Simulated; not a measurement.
C$_{3}$H$_{5}$FSi, SMILES `C=C1C[SiH]1F`. Total charge 0; spin multiplicity 1.

```xyz
10

C    -0.6551   -0.0017    1.6584
C    -0.1587   -0.0903    0.4380
C     0.2621    0.9193   -0.6408
Si    0.4622   -0.8598   -1.0618
F    -0.5197   -1.5548   -2.1070
H    -0.9007   -0.8889    2.2335
H    -0.8421    0.9591    2.1339
H    -0.5558    1.4906   -1.0796
H     1.1289    1.5441   -0.4263
H     1.7789   -1.5177   -1.1483
```

(1) What are the harmonic wavenumbers in cm⁻¹ at PBE0-D4/def2-TZVP (finite differences of forces, unscaled)? (Estimate.)

(2) Is this a minimum?

(3) Give the ideal-gas thermochemistry at 298.15 K and 1 bar (rigid rotor, harmonic oscillator; point group C1, symmetry number 1).

(4) Rotational constants (cm⁻¹)?

Results:

(1) The calculation gave: 99, 220, 285, 366, 529, 613, 637, 669, 734, 826, 876, 950, 977, 983, 1032, 1120, 1384, 1446, 1756, 2275, 3089, 3124, 3162, 3212.

(2) Yes, all 24 modes are real.

(3) Zero-point energy 181.6 kJ/mol; H(298) − E = 199.7 kJ/mol; entropy 319.8 J/(mol·K), of which translation 164.7, rotation 109.4, vibration 45.6; G(298) − E = 104.3 kJ/mol. Modes under 100 cm⁻¹ are hindered rotations or soft bends, so the harmonic entropy is rough.

(4) 0.2894, 0.09041, 0.07933.

Wall-clock times of runs on this molecule (10 atoms): PBE0-D4/def2-TZVP relaxation, 26 s; PBE0-D4/def2-TZVP vibrational analysis, 1.7 min. They ran on 4 threads of Arm Neoverse V2. The hosts were shared, so the times are rough. The program was a development build.
